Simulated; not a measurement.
Consider the redistribution: `ClC[SiH2]Cl` + `[SiH3][SiH2][NH][GeH3]` → `[SiH3][SiH2]N[SiH2]Cl` + `Cl[CH2][GeH3]`.

Calculated with an electronic-structure code (gas phase, PBE0-D4/def2-TZVP geometries, no zero-point term in ΔE). CCSD(T)/CBS adds triple-zeta CCSD(T) − MP2 to the extrapolated MP2 energy (def2 sets, frozen cores). DFT in def2-TZVPP. B3LYP here is the variant with VWN-RPA as its local correlation; programs differ in this. HSE06 is defined as in plane-wave codes. For Ge outer-core shells are correlated without core-valence functions, which leaves a few kJ/mol of doubt a bond. Scalar relativity is left out up to krypton. Each species was taken in one conformer, which may not be the lowest.

```csv
level,ΔE (kJ/mol),difference from CCSD(T)/CBS
LDA (SPW92),-49.2,-1.4
PBE-D4,-45.6,2.2
revPBE-D4,-45.3,2.5
BLYP-D4,-46.6,1.2
B97M-V,-44.5,3.3
PBE0-D4,-46.4,1.4
B3LYP-D4,-47.4,0.4
r2SCANh-D4,-47.1,0.7
r2SCAN0-D4,-47.5,0.3
HSE06-D4,-46.1,1.7
BHLYP-D4,-48.1,-0.3
CAM-B3LYP-D4,-47.2,0.6
ωB97M-V,-47.4,0.4
B2PLYP,-43.4,4.4
PBE-QIDH,-45.0,2.8
PBE,-42.1,5.7
revPBE,-38.8,9.0
BLYP,-39.9,7.9
r2SCAN,-45.9,1.9
PBE0,-43.2,4.6
r2SCANh,-46.1,1.7
r2SCAN0,-46.3,1.5
HSE06,-43.0,4.8
BHLYP,-42.9,4.9
CAM-B3LYP,-43.7,4.1
LC-ωPBE,-44.0,3.8
RPA@PBE/def2-TZVPP,-43.4,4.4
HF/def2-SVP,-37.3,10.5
MP2/def2-SVP,-41.4,6.4
CCSD/def2-SVP,-40.2,7.6
CCSD(T)/def2-SVP,-40.3,7.5
MP2/def2-TZVPP,-46.6,1.2
SCS-MP2/def2-TZVPP,-44.0,3.8
CCSD/def2-TZVPP,-44.8,3.0
CCSD(T)/def2-TZVPP,-45.3,2.5
HF/def2-QZVPP,-39.4,8.4
MP2/def2-QZVPP,-48.2,-0.4
SCS-MP2/def2-QZVPP,-45.4,2.4
HF/CBS(def2),-39.5,8.3
MP2/CBS(def2),-49.1,-1.3
CCSD(T)/CBS,-47.8,0
```

Largest T1 diagnostic among the species: 0.012.

At CCSD(T), def2-SVP lies +7.5 kJ/mol from the extrapolated value and def2-TZVPP +2.5 kJ/mol. In def2-TZVPP, CCSD(T) changes the Hartree–Fock value by −6.2 kJ/mol (the triples alone add −0.4 kJ/mol) and MP2 changes it by −7.5 kJ/mol.

CCSD(T)/CBS has its own doubt, a few kJ/mol and more with outer-core shells, so smaller differences from it don't rank the levels.

Wall-clock times of runs on species here (8 to 13 atoms): revPBE-D4/def2-TZVPP single point (4 runs), 0.95 to 4.1 s each; PBE0-D4/def2-TZVPP single point (4 runs), 1.6 to 8 s each; r2SCANh-D4/def2-TZVPP single point (4 runs), 2.4 to 12 s each; PBE0-D4/def2-TZVP vibrational analysis (4 runs), 79 s to 6.3 min each. They ran on 2 to 4 threads of various AMD EPYC, Arm Neoverse and Intel Xeon processors (where recorded). Some hosts were shared, so the times are rough. The program was a development build.
